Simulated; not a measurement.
Reactions of C$_{2}$H$_{5}$CdCl (`C[CH2][Cd][Cl]`).

Computed with an electronic-structure code on PBE0-D4/def2-TZVP structures; ΔE is electronic, products minus reactants. CCSD(T)/CBS is the MP2 limit (def2-TZVPP, def2-QZVPP) plus CCSD(T) − MP2 in def2-TZVPP, frozen cores. This one scheme is used for every species, atoms too. Functionals use def2-TZVPP. B3LYP here is the variant with VWN-RPA as its local correlation; programs differ in this. Open shells (•) are unrestricted, without spin–orbit coupling. Spin–orbit coupling would lower the free atoms: a little for C, Cl. Elements past krypton have def2 core potentials. Bonds to Cd, Sn are less sure, by a few kJ/mol each and by 10 to 20 or more in all where they break to atoms, as the def2 sets lack core-valence functions. One conformer a species, not always the lowest.

| reaction | CCSD(T)/CBS(def2) (kJ/mol) |
| --- | --- |
| `C[CH2][Cd][Cl]` + `N=C1CC1F` → `C[CH2][Cd][F]` + `N=C1CC1Cl` | 49 |
| `C[CH2][Cd][Cl]` + CH₄ → `C[CH2][Cd][CH3]` + HCl | 167 |
| `C[CH2][Cd][Cl]` → 2 C• + Cd (atom) + Cl• + 5 H• | 2961 |
| `C[CH2][Cd][Cl]` + `C[SiH](C)[AlH][NH2]` → `C[CH2][Cd][NH2]` + `C[SiH](C)[AlH][Cl]` | ? |
| `C[CH2][Cd][Cl]` + `C[CH2][Cd][F]` → `C[CH2][Cd][CH2]C` + `[F][Cd][Cl]` | 47 |
| `C[CH2][Cd][Cl]` + `CCCCS` → `CC(C)CCS` + `[CH3][Cd][Cl]` | ? |
| `C[CH2][Cd][Cl]` + NH₃ → `C[CH2][Cd][NH2]` + HCl | 147 |
| `C[CH2][Cd][Cl]` + H₂O → `C[CH2][Cd][OH]` + HCl | 123 |
| `C[CH2][Cd][Cl]` + `CC` → `C[CH2][Cd][CH2]C` + HCl | 178 |
| `C[CH2][Cd][Cl]` + `[CH3][SnH]([NH2])[OH]` → `C[CH2][Cd][CH3]` + `[NH2][SnH]([OH])[Cl]` | ? |

Problem. Fill in the missing values. (An estimate is asked.)

Solution. The calculation gave: `C[CH2][Cd][Cl]` + `C[SiH](C)[AlH][NH2]` → `C[CH2][Cd][NH2]` + `C[SiH](C)[AlH][Cl]`: +72.5 kJ/mol; `C[CH2][Cd][Cl]` + `CCCCS` → `CC(C)CCS` + `[CH3][Cd][Cl]`: -21.7 kJ/mol; `C[CH2][Cd][Cl]` + `[CH3][SnH]([NH2])[OH]` → `C[CH2][Cd][CH3]` + `[NH2][SnH]([OH])[Cl]`: +51.5 kJ/mol.

Largest T1 diagnostic: 0.015, for `[F][Cd][Cl]`.

Wall-clock times of runs on species here (2 to 18 atoms): PBE0-D4/def2-TZVPP single point (21 runs), 0.2 to 7.5 s each on 2 to 4 threads, plus one NVIDIA H100 GPU for 2 of the runs; PBE0-D4/def2-TZVP vibrational analysis (17 runs), 0.8 s to 4.7 min each on 2 to 4 threads, plus one NVIDIA H100 GPU for one of the runs. They ran on various AMD EPYC, Arm Neoverse and Intel Xeon processors (where recorded). Some hosts and some GPUs were shared, so the times are rough. The program was a development build.
